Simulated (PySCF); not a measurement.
Gas-phase reaction: 2 In(CH3)3 + 2 C4H6 (cyclic) ⇌ 2 InCH3 + 3 C4H8 (isobutene)

Energies from PySCF, thermal terms from the rigid-rotor harmonic-oscillator model, ideal gas at 1 bar. † marks an energy on the PBE0/def2-TZVP geometry and frequencies. MP2 and CCSD(T) freeze the core. All species are closed-shell singlets. In: scalar-relativistic def2 core potential, no spin-orbit coupling. Methyl groups turn as free rotors in In(CH3)3. InCH3: computed as isolated molecules; such fragments, hydroxides, amides, oligomers or adducts are transient or little studied in the gas. MP2 isn't extrapolated to the basis-set limit; its ΔH°(298 K) is -207.8 kJ in def2-SVP and -175.7 kJ in def2-TZVPP. CCSD(T) isn't extrapolated to the basis-set limit. The harmonic model lacks anharmonicity and excited electronic states, which grow with temperature; levels with a mode under 35 cm⁻¹ are left out. Internal rotation in C4H8 (isobutene) is treated as a harmonic vibration of one conformer, which makes the entropy rough. Soft modes under 120 cm⁻¹ make the harmonic entropy rough for In(CH3)3.

ΔH° and ΔS° at 298 K: BLYP/def2-TZVP† -285 kJ, 122 J/K; CCSD(T)/def2-SVP† -254 kJ, 122 J/K; M06-2X/def2-TZVP† -207 kJ, 122 J/K; MP2/def2-SVP† -208 kJ, 122 J/K.

Question: With the heat capacities included, give log10 K (1 bar) at 600, 800, 1000, 1400, 2000 K from BLYP/def2-TZVP†, CCSD(T)/def2-SVP†, M06-2X/def2-TZVP†, MP2/def2-SVP†.

Answer: 
```json
[
 {"T (K)": "600", "BLYP/def2-TZVP†": "31.2", "CCSD(T)/def2-SVP†": "28.5", "M06-2X/def2-TZVP†": "24.4", "MP2/def2-SVP†": "24.5"},
 {"T (K)": "800", "BLYP/def2-TZVP†": "25.0", "CCSD(T)/def2-SVP†": "23.0", "M06-2X/def2-TZVP†": "19.9", "MP2/def2-SVP†": "19.9"},
 {"T (K)": "1000", "BLYP/def2-TZVP†": "21.3", "CCSD(T)/def2-SVP†": "19.6", "M06-2X/def2-TZVP†": "17.2", "MP2/def2-SVP†": "17.2"},
 {"T (K)": "1400", "BLYP/def2-TZVP†": "17.0", "CCSD(T)/def2-SVP†": "15.8", "M06-2X/def2-TZVP†": "14.1", "MP2/def2-SVP†": "14.1"},
 {"T (K)": "2000", "BLYP/def2-TZVP†": "13.8", "CCSD(T)/def2-SVP†": "13.0", "M06-2X/def2-TZVP†": "11.8", "MP2/def2-SVP†": "11.8"}
]
```
